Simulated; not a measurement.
Two isomers of CH7FGeSi: A = `F[SiH2][CH2][GeH3]`, B = `[CH3][GeH]([F])[SiH3]`.

Gas-phase electronic energies from the program, PBE0-D4/def2-TZVP geometries. CCSD(T)/CBS is the MP2 limit (def2-TZVPP, def2-QZVPP) plus CCSD(T) − MP2 in def2-TZVPP, frozen cores. DFT in def2-TZVPP. B3LYP here is the variant with VWN-RPA as its local correlation; programs differ in this. For Ge outer-core shells are correlated without core-valence functions, which leaves a few kJ/mol of doubt a bond. Scalar relativity is left out up to krypton. One conformer a species, not always the lowest.

A:

```xyz
11

F    -0.725    2.655    1.073
Si   -0.905    1.282    0.264
C     0.621    0.249    0.412
Ge    0.510   -1.466   -0.540
H    -2.079    0.580    0.842
H    -1.171    1.637   -1.153
H     0.823    0.033    1.465
H     1.481    0.796    0.014
H     1.819   -2.246   -0.346
H     0.286   -1.222   -2.041
H    -0.660   -2.299    0.011
```

B:

```xyz
11

C    -1.200    1.243    0.567
Ge   -0.644   -0.456   -0.196
F    -1.165   -0.412   -1.873
Si    1.717   -0.809   -0.263
H    -0.696    2.066    0.059
H    -0.952    1.278    1.630
H    -2.278    1.360    0.452
H    -1.420   -1.635    0.427
H     2.373    0.332   -0.953
H     2.030   -2.073   -0.978
H     2.235   -0.894    1.129
```

**Question.** Which is lower in electronic energy at CCSD(T)/CBS, and by how much? (Best estimate.)

**Answer.** The calculation gave: A, by 66.7 kJ/mol.

**Question.** Give E(B) − E(A) in kJ/mol with B3LYP, B2PLYP, ωB97M-V, CCSD/def2-TZVPP, CCSD(T)/def2-TZVPP, PBE0-D4, LDA (SPW92). (An estimate is asked.)

**Answer.** The program gave: B3LYP 53.4, B2PLYP 59.7, ωB97M-V 64.0, CCSD/def2-TZVPP 64.6, CCSD(T)/def2-TZVPP 63.5, PBE0-D4 53.1, LDA (SPW92) 58.6. None reverses the order clearly.

**Question.** Does the order hold for the free energy at 298.15 K (harmonic terms from PBE0-D4)? (Best estimate.)

**Answer.** The program gave: Yes: G(B) − G(A) = +70.2 kJ/mol, for one conformer each. Modes under 60 cm⁻¹, often nearly free rotors, make the harmonic entropy too high.

Largest T1 diagnostic: 0.012.

From BLYP to BHLYP (50 % exact exchange), in def2-TZVPP and without D4, E(B) − E(A) moves by +16.5 kJ/mol. At CCSD(T), def2-SVP lies −16.1 kJ/mol from the extrapolated value and def2-TZVPP −3.2 kJ/mol.

Wall times of runs on species here (11 atoms): PBE0-D4/def2-TZVPP single point (2 runs), 2.7 to 3.8 s each; CCSD(T)/def2-SVP single point (2 runs), 5.5 to 8 s each; wB97M-V/def2-TZVPP single point (2 runs), 10 to 14 s each; MP2/def2-QZVPP single point (2 runs), 21 to 26 s each; PBE0-D4/def2-TZVP vibrational analysis (2 runs), 2.2 to 2.5 min each; CCSD(T)/def2-TZVPP single point (2 runs), 1.8 to 3.7 min each. They ran on 4 threads of Arm Neoverse V1 (where recorded). Some hosts were shared, so the times are rough. The program was a development build.
